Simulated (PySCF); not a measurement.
Removing an electron from 2-fluorothioanisole

Species: 2-fluorothioanisole, C₇H₇FS.
Structure used (PBE0-D3(BJ)/def2-SVP), in Å, numbered top down from 1:
```
atom  x, y, z in Å
C1     2.989   -0.008    0.514
S2     1.830   -1.101   -0.319
C3     0.286   -0.321    0.005
C4     0.092    0.847    0.749
C5    -1.188    1.370    0.938
C6    -2.298    0.736    0.387
C7    -2.124   -0.431   -0.358
C8    -0.850   -0.939   -0.537
F9    -0.682   -2.056   -1.246
H10    3.982   -0.443    0.336
H11    2.970    1.008    0.092
H12    2.812    0.029    1.599
H13    0.947    1.361    1.190
H14   -1.312    2.284    1.523
H15   -3.300    1.144    0.534
H16   -2.966   -0.962   -0.807
```

Level: CAM-B3LYP/def2-SVPD (PySCF). Frontier orbitals with their largest atomic shares (Löwdin; up to four atoms above 4 %):

| orbital | ε (eV) | main atoms |
| --- | --- | --- |
| HOMO−3 | -10.66 | S2 54 %, C1 13 %, C3 11 %, C4 5 % |
| HOMO−2 | -9.87 | S2 24 %, C3 19 %, C6 17 %, C7 10 % |
| HOMO−1 | -8.66 | C4 20 %, C7 20 %, C5 19 %, C8 15 % |
| HOMO | -7.42 | ? |
| LUMO | 0.50 | C7 18 %, C4 18 %, C3 17 %, C6 16 % |
| LUMO+1 | 0.76 | C5 21 %, C8 19 %, C6 14 %, C3 10 % |
| LUMO+2 | 1.10 | S2 39 %, C1 16 %, H12 9 %, H11 9 % |

Task: What vertical ionisation energy does ΔSCF give, and how far is −ε(HOMO) from it?

Result: ΔSCF: 8.09 eV (781 kJ/mol; threshold wavelength 153 nm); ⟨S²⟩ of the doublet left behind is 0.774, against 0.75 for a pure doublet. −ε(HOMO) is 7.42 eV, 0.67 eV below it. For the exact functional −ε(HOMO) would equal the first vertical ionisation energy; CAM-B3LYP (range-separated hybrid) falls short of its own ΔSCF value by 8 %.

Task: On which atoms does the HOMO lie?

Result: S2 (sulfide sulfur) 42 %, C3 (substituted aromatic carbon) 12 %, C6 (aromatic CH carbon) 11 %, C8 (aromatic C–F carbon) 8 %. The HOMO−1 lies 1.24 eV lower.

Task: How many of the 10 lowest singlet excitations (vertical TDDFT, same level) lie below the ionisation energy?

Result: All 10; they run from 4.96 to 7.13 eV.

Task: Shift the occupied levels rigidly so that −ε(HOMO) equals the ΔSCF value. What binding energies result?

Result: The shift is +0.67 eV: HOMO 8.09, HOMO−1 9.33, HOMO−2 10.54, HOMO−3 11.33 eV. A rigid shift is only a rough guide to the deeper ionisations.

Task: What kinetic energy would electrons from this vertical process carry with 118.2 nm light (10.49 eV)?

Result: 10.49 − 8.09 = 2.40 eV.

Isolated species at its PBE0-D3(BJ)/def2-SVP geometry (one conformer only).

The run behind these numbers computed excited states and ΔSCF ions as well. Time: 1.8 min of wall time. Hardware: Arm Neoverse V1, one thread, on a shared host.
